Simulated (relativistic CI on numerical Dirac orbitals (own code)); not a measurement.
## Level scheme of Bk VI

These numbers are calculated, not measured: Dirac-Coulomb-Breit CI, KLI orbitals optimised for each configuration, a model potential for QED, valence Slater integrals scaled by 0.8 (own radial code, finite nucleus).

Configurations in the expansion (outside the closed core [Rn]): 5f⁶.

The lowest level is 5f⁶ ⁵D0, with 43 % of that term; Hund's rules for 5f⁶ give ⁷F with J = 0, of which the calculation keeps J, while another term leads.

```
No.  Configuration  Term   J  E (eV)   %  Landé g  jj configuration (%)
  1            5f⁶    ⁵D   0  0.0000  43                   5f5/2^6 (74)
  2            5f⁶    ⁷F   1  0.6141  57    1.497    5f5/2^5 5f7/2 (76)
  3            5f⁶    ⁷F   2  1.1410  73    1.475  5f5/2^4 5f7/2^2 (58)
  4            5f⁶    ⁷F   3  1.5592  80    1.460  5f5/2^4 5f7/2^2 (45)
  5            5f⁶    ⁷F   4  1.8960  78    1.447  5f5/2^4 5f7/2^2 (39)
  6            5f⁶    ⁷F   5  2.1480  71    1.430  5f5/2^4 5f7/2^2 (38)
  7            5f⁶    ⁷F   0  2.1485  54           5f5/2^4 5f7/2^2 (52)
  8            5f⁶    ⁷F   6  2.2229  48    1.355    5f5/2^5 5f7/2 (38)
  9            5f⁶    ⁵D   1  2.9562  39    1.426  5f5/2^4 5f7/2^2 (37)
 10            5f⁶    ⁵L   6  3.0388  35    0.952    5f5/2^5 5f7/2 (47)
 11            5f⁶    ⁵G   2  3.5262  34    0.734    5f5/2^5 5f7/2 (48)
 12            5f⁶    ⁵D   2  3.6736  61    1.377  5f5/2^4 5f7/2^2 (53)
 13            5f⁶    ⁵H   3  3.6934  29    0.855    5f5/2^5 5f7/2 (49)
 14            5f⁶    ⁵L   7  3.7800  55    0.990  5f5/2^4 5f7/2^2 (85)
 15            5f⁶    ⁵H   5  3.8162  22    1.040  5f5/2^4 5f7/2^2 (49)
 16            5f⁶    ⁵H   4  3.8909  28    0.963    5f5/2^5 5f7/2 (37)
 17            5f⁶    ⁵L   6  4.0527  29    1.085  5f5/2^4 5f7/2^2 (42)
 18            5f⁶    ⁵D   3  4.2161  42    1.257  5f5/2^4 5f7/2^2 (51)
 19            5f⁶    ⁵L   8  4.2341  62    1.049  5f5/2^4 5f7/2^2 (57)
 20            5f⁶    ⁵L  10  4.3582  42    1.108  5f5/2^4 5f7/2^2 (77)
 21            5f⁶    ⁵G   4  4.4053  29    1.137  5f5/2^4 5f7/2^2 (40)
 22            5f⁶    ⁵L   9  4.5105  65    1.105  5f5/2^3 5f7/2^3 (45)
 23            5f⁶    ⁵G   5  4.5442  17    1.066  5f5/2^4 5f7/2^2 (40)
 24            5f⁶    ⁵G   2  4.5568  34    1.066  5f5/2^4 5f7/2^2 (49)
 25            5f⁶    ⁵D   0  4.6163  58           5f5/2^3 5f7/2^3 (49)
 26            5f⁶    ⁵G   3  4.7022  38    1.151  5f5/2^3 5f7/2^3 (43)
 27            5f⁶    ⁵H   7  4.7023  37    1.145  5f5/2^3 5f7/2^3 (65)
 28            5f⁶    ⁵H   4  4.8166  24    0.924  5f5/2^4 5f7/2^2 (69)
 29            5f⁶    ⁵H   3  4.8575  33    0.936  5f5/2^3 5f7/2^3 (52)
 30            5f⁶    ⁵K   6  4.8687  22    1.095  5f5/2^4 5f7/2^2 (59)
 31            5f⁶    ⁵I   5  4.9052  37    1.057  5f5/2^4 5f7/2^2 (62)
 32            5f⁶    ⁵G   4  4.9333  32    1.031  5f5/2^4 5f7/2^2 (55)
 33            5f⁶    ⁵K   5  4.9733  34    1.005  5f5/2^4 5f7/2^2 (56)
 34            5f⁶    ⁵F   1  5.0271  60    0.399  5f5/2^3 5f7/2^3 (50)
 35            5f⁶    ³K   8  5.2387  25    1.081  5f5/2^4 5f7/2^2 (53)
 36            5f⁶    ⁵I   6  5.2559  25    1.086  5f5/2^4 5f7/2^2 (64)
 37            5f⁶    ⁵D   4  5.2945  37    1.227  5f5/2^3 5f7/2^3 (53)
 38            5f⁶    ⁵G   2  5.3054  48    0.748  5f5/2^4 5f7/2^2 (49)
 39            5f⁶    ⁵I   8  5.3841  38    1.135  5f5/2^4 5f7/2^2 (46)
 40            5f⁶    ⁵K   7  5.3848  33    1.088  5f5/2^4 5f7/2^2 (53)
 41            5f⁶    ⁵K   6  5.4088  33    1.026  5f5/2^3 5f7/2^3 (46)
 42            5f⁶    ³O  10  5.4131  47    1.021  5f5/2^3 5f7/2^3 (75)
 43            5f⁶    ⁵G   3  5.4923  31    0.992  5f5/2^3 5f7/2^3 (46)
 44            5f⁶    ⁵P   2  5.5119  24    1.119  5f5/2^4 5f7/2^2 (57)
 45            5f⁶    ⁵H   5  5.5323  39    1.065  5f5/2^3 5f7/2^3 (69)
```

Energies count from the lowest computed level. Filled j subshells are mostly left out of the jj labels.

The mean weight of the leading LS term, summed over parents, in these 45 levels is 42 %, and that of the leading jj configuration (from the same eigenvectors) 53 %, so jj coupling describes them better and the LS labels are nominal.

One configuration and one scale for all Slater integrals: terms of lower spin can come out thousands of cm⁻¹ low, and their order can be wrong.

LS names give the leading component of a level, which can be under half, so a name can repeat, a term be missing and a line seem to break the LS rules.

The calculation behind this needed 0.2 s of wall time on one thread (processor not recorded).
